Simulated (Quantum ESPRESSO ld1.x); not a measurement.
Results of a calculation; reference values are marked as such.
All-electron atom: Th I in [Hg] 6p5.5 6d2.5 7s2 (fractional occupations, a model configuration). Code: ld1.x of Quantum ESPRESSO 7.5. Model: Dirac Kohn-Sham, PBE, spin-unpolarised, spherical densities, point nucleus; open shells fill j = l - 1/2 first.

Radial electron density D(r) = 4 pi r^2 rho(r):

```
   r/bohr * D(r) (the largest magnitude, 173, reaches the edge; | marks zero)
 0.003215 |                         *
 0.003773 |                            *
 0.004428 |                                *
 0.005196 |                                    *
 0.006098 |                                       *
 0.007156 |                                         *
 0.008398 |                                           *
 0.009855 |                                           *
  0.01156 |                                          *
  0.01357 |                                        *
  0.01593 |                                      *
  0.01869 |                                      *
  0.02193 |                                       *
  0.02574 |                                          *
   0.0302 |                                               *
  0.03544 |                                                   *
  0.04159 |                                                      *
  0.04881 |                                                     *
  0.05728 |                                                 *
  0.06722 |                                             *
  0.07888 |                                           *
  0.09183 |                                              *
   0.1078 |                                                   *
   0.1265 |                                                    *
   0.1484 |                                               *
   0.1742 |                                      *
   0.2044 |                                *
   0.2398 |                                *
   0.2814 |                                    *
   0.3303 |                                    *
   0.3876 |                             *
   0.4548 |                    *
   0.5338 |             *
   0.6264 |           *
   0.7351 |          *
   0.8626 |        *
    1.012 |     *
    1.188 |   *
    1.394 |  *
    1.636 |  *
     1.92 | *
    2.253 |*
    2.623 |*
    3.078 |*
    3.612 *
    4.238 *
    4.974 *
    5.837 *
     6.85 *
    8.038 *
    9.433 *
    11.07 *
    12.99 *
```

D(r) has 4 maxima, at r = 0.00917, 0.0436, 0.121, 0.302 bohr, and minima at 0.0187, 0.0770, 0.216 bohr, inside which lie 2.07, 10.97, 30.16 electrons.

Cost: the calculation behind this took 0.95 s on one thread of Intel Xeon at 2.6 GHz. The host was shared with other jobs.
